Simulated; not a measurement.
Two isomers of C4H6F2O: A = `FC1(F)CCOC1`, B = `F[C@@H]1CCO[C@H]1F`.

Isolated molecules relaxed with PBE0-D4/def2-TZVP; ΔE leaves out vibrations. CBS: MP2 limit from def2 TZ/QZ plus the TZ coupled-cluster correction, frozen cores. DFT in def2-TZVPP. B3LYP here is the variant with VWN-RPA as its local correlation; programs differ in this.

Question: Which isomer does CCSD(T)/CBS put lower? Give the gap. (An estimate is asked.)

Answer: the program gave: B, by 1.5 kcal/mol.

Question: Give E(B) − E(A) in kcal/mol with PBE0-D4, LDA (SPW92), r2SCAN-D4, HF/def2-TZVPP, B3LYP, CCSD(T)/def2-TZVPP, CCSD(T)/def2-SVP. (Best estimate.)

Answer: the program gave: PBE0-D4 -1.1, LDA (SPW92) -0.9, r2SCAN-D4 -1.3, HF/def2-TZVPP -1.2, B3LYP -1.6, CCSD(T)/def2-TZVPP -1.6, CCSD(T)/def2-SVP -1.6. None reverses the order clearly.

Question: Does the order hold for the free energy at 298.15 K (harmonic terms from PBE0-D4)? (Estimate.)

Answer: the program gave: Yes: G(B) − G(A) = -0.9 kcal/mol. Modes under 60 cm⁻¹, often nearly free rotors, make the harmonic entropy too high.

Largest T1 diagnostic: 0.012.

Leaving LDA and LC-ωPBE aside and taking each functional with its dispersion term where it has one, the values, not all of them listed here, spread over 1.1 kcal/mol, from BLYP-D4 to B97M-V.

Wall-clock times of runs on species here (13 atoms): BLYP-D4/def2-TZVPP single point (2 runs), 1.1 to 2.8 s each; r2SCAN-D4/def2-TZVPP single point (2 runs), 2.3 to 6 s each; CCSD(T)/def2-SVP single point (2 runs), 6.5 to 14 s each; CCSD(T)/def2-TZVPP single point (2 runs), 5.5 to 11 min each. They ran on 4 threads of AMD EPYC 9R45 or Intel Xeon Platinum 8259CL. The hosts were shared, and the program was a development build.
